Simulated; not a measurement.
Polarisability of neutral indium, [Kr] 4d10 5s2 5p1, at imaginary frequency. Method: scalar-relativistic Kohn-Sham, LDA (Slater exchange, Perdew-Wang correlation), spin-polarised, spherical densities, finite nucleus; open shells are filled with parallel spins first (spin-orbit coupling, left out, can overturn this in heavy ions); Fermi nuclear charge, rms radius 4.6156 fm; computed with a radial shooting solver on a logarithmic mesh with Libxc functionals. Response by self-consistent Sternheimer equations with the Hartree and adiabatic LDA kernel, the relativistic mass of each level held fixed and spin-orbit coupling left out.

w (hartree),alpha1(iw) (bohr^3)
0.00266,73.20
0.0143,72.45
0.0360,68.73
0.0697,59.88
0.118,47.30
0.186,34.42
0.280,23.48
0.413,15.29
0.605,9.707
0.892,6.080
1.35,3.710
2.12,2.099
3.59,1.002
6.94,0.3520
17.5,0.07624

Static values: alpha1 = 73.22 bohr^3 (10.85 angstrom^3; uncoupled 104.7). C6 = 733.2, triple-dipole C9 = 36420 atomic units. One-pole (London) frequency 4 C6 / (3 alpha1^2) = 0.182 hartree, against 0.107 for minus the highest occupied eigenvalue. Recommended static value: 65 bohr^3 (Schwerdtfeger and Nagle, 2023 table).

Run time: the run behind this took 2.8 s of wall time on one thread (processor not recorded).
